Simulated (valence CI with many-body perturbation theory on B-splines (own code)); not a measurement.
# Forbidden lines of Fl XXXIII

Method: configuration interaction combined with many-body perturbation theory (CI+MBPT): four valence electrons over a frozen Dirac-Fock core [Xe] 4f14 5d10, radial functions for each j: 8 s, 8 p, 9 d, 9 f, 6 g, 3 h, 2 i, with the one-electron correlation potential Σ1 (screened to all orders), the two-electron term Σ2, the three-electron term Σ3, Breit, model QED; selected single and double excitations, second order for the rest (own B-spline code, finite nucleus).

The last digits are not significant, and no measured levels were compared; by estimate large intervals hold to a few tenths of a per cent, small ones and those within an open d or f shell to about a per cent. Core correlation moves these levels by up to 15000 cm⁻¹, and in measured spectra 5 to 20 % of such shifts remained as error; rates that hang on mixing are uncertain with them. The start configuration was taken from a lighter ion of the sequence.

Lines 51 to 100 of 120 in falling wavelength, among levels below 211800 cm⁻¹, chosen from the decays that carry over 1 % of a level's rate. Wavelengths and rates use the calculated energies. S is in atomic units (e²a₀⁴ for E2 and M2, e²a₀⁶ for E3), for M1 in squared Bohr magnetons. Weak lines are less certain than strong ones. Lines between different terms over intervals too small for the method are left out, as are lines whose strength nearly cancels. Where a level lies close to another of its J and parity, the split of strength between their lines is uncertain.

Levels are named by their leading jj configuration (3d3/2^4 stands for four electrons in 3d with j = 3/2), which in mixed levels can hold well under half, so a name can repeat and another be missing. Letters in brackets count levels of one name in rising energy.

| λ vac (Å) | Upper | Lower | Type | A (s⁻¹) | S (a.u.) |
| --- | --- | --- | --- | --- | --- |
| 1534 | (5f5/2^2 5f7/2^2) J=3 [b] | (5f5/2^3 5f7/2) J=4 [b] | M1 | 1.84e+03 | 1.72e+00 |
| 1514 | (5f5/2^2 5f7/2^2) J=3 [a] | (5f5/2^3 5f7/2) J=2 [b] | M1 | 8.00e+02 | 7.21e-01 |
| 1512 | (5f5/2^2 5f7/2^2) J=8 [a] | (5f5/2^3 5f7/2) J=8 | M1 | 5.70e+03 | 1.24e+01 |
| 1505 | (5f5/2^3 5f7/2) J=3 [a] | (5f5/2^4) J=2 | M1 | 4.74e+02 | 4.20e-01 |
| 1486 | (5f5/2^3 5f7/2) J=2 [a] | (5f5/2^4) J=2 | M1 | 4.16e+03 | 2.53e+00 |
| 1482 | (5f5/2^2 5f7/2^2) J=4 [b] | (5f5/2^3 5f7/2) J=5 [b] | M1 | 7.42e+02 | 8.07e-01 |
| 1480 | (5f5/2^2 5f7/2^2) J=4 [a] | (5f5/2^3 5f7/2) J=3 [b] | M1 | 3.47e+02 | 3.75e-01 |
| 1474 | (5f5/2^2 5f7/2^2) J=7 [a] | (5f5/2^3 5f7/2) J=6 [a] | M1 | 6.13e+03 | 1.09e+01 |
| 1446 | (5f5/2^2 5f7/2^2) J=8 [a] | (5f5/2^3 5f7/2) J=7 | M1 | 2.77e+03 | 5.28e+00 |
| 1444 | (5f5/2^3 5f7/2) J=5 [c] | (5f5/2^3 5f7/2) J=4 [a] | M1 | 2.95e+02 | 3.62e-01 |
| 1435 | (5f5/2^3 5f7/2) J=3 [b] | (5f5/2^4) J=2 | M1 | 9.28e+03 | 7.12e+00 |
| 1426 | (5f5/2^3 5f7/2) J=3 [c] | (5f5/2^3 5f7/2) J=4 [a] | M1 | 2.96e+01 | 2.23e-02 |
| 1422 | (5f5/2^2 5f7/2^2) J=1 | (5f5/2^3 5f7/2) J=2 [b] | M1 | 4.94e+03 | 1.58e+00 |
| 1413 | (5f5/2^2 5f7/2^2) J=4 [a] | (5f5/2^3 5f7/2) J=3 [a] | M1 | 4.29e+03 | 4.03e+00 |
| 1412 | (5f5/2^2 5f7/2^2) J=2 [a] | (5f5/2^3 5f7/2) J=3 [b] | M1 | 3.31e+03 | 1.73e+00 |
| 1407 | (5f5/2^3 5f7/2) J=4 [c] | (5f5/2^3 5f7/2) J=5 [a] | M1 | 2.99e+01 | 2.78e-02 |
| 1402 | (5f5/2^2 5f7/2^2) J=5 [b] | (5f5/2^3 5f7/2) J=5 [b] | M1 | 3.43e+03 | 3.86e+00 |
| 1388 | (5f5/2^2 5f7/2^2) J=2 [b] | (5f5/2^3 5f7/2) J=2 [b] | M1 | 7.27e+03 | 3.60e+00 |
| 1380 | (5f5/2^2 5f7/2^2) J=3 [a] | (5f5/2^3 5f7/2) J=3 [b] | M1 | 3.04e+02 | 2.07e-01 |
| 1371 | (5f5/2^2 5f7/2^2) J=6 [b] | (5f5/2^3 5f7/2) J=5 [b] | M1 | 2.67e+03 | 3.32e+00 |
| 1351 | (5f5/2^2 5f7/2^2) J=2 [a] | (5f5/2^3 5f7/2) J=3 [a] | M1 | 2.60e+03 | 1.19e+00 |
| 1337 | (5f5/2^2 5f7/2^2) J=3 [a] | (5f5/2^3 5f7/2) J=2 [a] | M1 | 8.04e+03 | 4.98e+00 |
| 1335 | (5f5/2^3 5f7/2) J=6 [b] | (5f5/2^3 5f7/2) J=5 [a] | M1 | 4.04e+03 | 4.64e+00 |
| 1321 | (5f5/2^2 5f7/2^2) J=3 [a] | (5f5/2^3 5f7/2) J=3 [a] | M1 | 4.42e+03 | 2.65e+00 |
| 1315 | (5f5/2^3 5f7/2) J=2 [b] | (5f5/2^4) J=2 | M1 | 1.61e+03 | 6.76e-01 |
| 1313 | (5f5/2^2 5f7/2^2) J=4 [c] | (5f5/2^3 5f7/2) J=5 [b] | M1 | 1.87e+02 | 1.41e-01 |
| 1306 | (5f5/2^3 5f7/2) J=4 [a] | (5f5/2^4) J=4 | M1 | 7.78e+03 | 5.78e+00 |
| 1305 | (5f5/2^2 5f7/2^2) J=5 [a] | (5f5/2^3 5f7/2) J=6 [a] | M1 | 4.44e+02 | 4.02e-01 |
| 1285 | (5f5/2^2 5f7/2^2) J=6 [a] | (5f5/2^3 5f7/2) J=5 [a] | M1 | 1.31e+04 | 1.34e+01 |
| 1275 | (5f5/2^2 5f7/2^2) J=2 [b] | (5f5/2^3 5f7/2) J=3 [b] | M1 | 1.26e+03 | 4.84e-01 |
| 1248 | (5f5/2^2 5f7/2^2) J=2 [c] | (5f5/2^3 5f7/2) J=2 [b] | M1 | 1.17e+03 | 4.20e-01 |
| 1237 | (5f5/2^2 5f7/2^2) J=2 [b] | (5f5/2^3 5f7/2) J=2 [a] | M1 | 3.68e+03 | 1.29e+00 |
| 1234 | (5f5/2^2 5f7/2^2) J=9 | (5f5/2^3 5f7/2) J=8 | M1 | 6.72e+03 | 8.89e+00 |
| 1231 | (5f5/2^2 5f7/2^2) J=2 [a] | (5f5/2^3 5f7/2) J=1 [a] | M1 | 9.88e+03 | 3.42e+00 |
| 1225 | (5f5/2^2 5f7/2^2) J=4 [a] | (5f5/2^3 5f7/2) J=4 [a] | M1 | 1.10e+04 | 6.72e+00 |
| 1217 | (5f5/2^3 5f7/2) J=5 [c] | (5f5/2^3 5f7/2) J=5 [a] | M1 | 1.87e+02 | 1.37e-01 |
| 1212 | (5f5/2^2 5f7/2^2) J=4 [b] | (5f5/2^3 5f7/2) J=3 [b] | M1 | 3.49e+03 | 2.07e+00 |
| 1191 | (5f5/2^2 5f7/2^2) J=5 [a] | (5f5/2^3 5f7/2) J=4 [a] | M1 | 8.85e+03 | 6.09e+00 |
| 1166 | (5f5/2^2 5f7/2^2) J=4 [b] | (5f5/2^3 5f7/2) J=3 [a] | M1 | 2.58e+03 | 1.36e+00 |
| 1166 | (5f5/2^2 5f7/2^2) J=8 [b] | (5f5/2^3 5f7/2) J=7 | M1 | 3.37e+03 | 3.37e+00 |
| 1156 | (5f5/2^2 5f7/2^2) J=3 [a] | (5f5/2^3 5f7/2) J=4 [a] | M1 | 5.40e+02 | 2.16e-01 |
| 1155 | (5f5/2^2 5f7/2^2) J=2 [c] | (5f5/2^3 5f7/2) J=3 [b] | M1 | 2.76e+03 | 7.90e-01 |
| 1148 | (5f5/2^2 5f7/2^2) J=1 | (5f5/2^3 5f7/2) J=1 [a] | M1 | 5.37e+03 | 9.03e-01 |
| 1143 | (5f5/2^3 5f7/2) J=3 [a] | (5f5/2^4) J=4 | M1 | 2.71e+03 | 1.05e+00 |
| 1125 | (5f5/2^2 5f7/2^2) J=2 [c] | (5f5/2^3 5f7/2) J=2 [a] | M1 | 4.42e+03 | 1.16e+00 |
| 1114 | (5f5/2^2 5f7/2^2) J=2 [c] | (5f5/2^3 5f7/2) J=3 [a] | M1 | 4.42e+03 | 1.13e+00 |
| 1107 | (5f5/2^2 5f7/2^2) J=6 [b] | (5f5/2^3 5f7/2) J=7 | M1 | 1.38e+02 | 9.06e-02 |
| 1103 | (5f5/2^3 5f7/2) J=3 [b] | (5f5/2^4) J=4 | M1 | 5.81e+02 | 2.02e-01 |
| 1096 | (5f5/2^2 5f7/2^2) J=4 [c] | (5f5/2^3 5f7/2) J=3 [b] | M1 | 1.02e+04 | 4.47e+00 |
| 1074 | (5f5/2^2 5f7/2^2) J=5 [b] | (5f5/2^3 5f7/2) J=6 [a] | M1 | 2.75e+03 | 1.39e+00 |

Time and hardware: the run behind this needed 7.2 min of wall time on one thread of Arm Neoverse V1. The host was shared, so the time is rough.
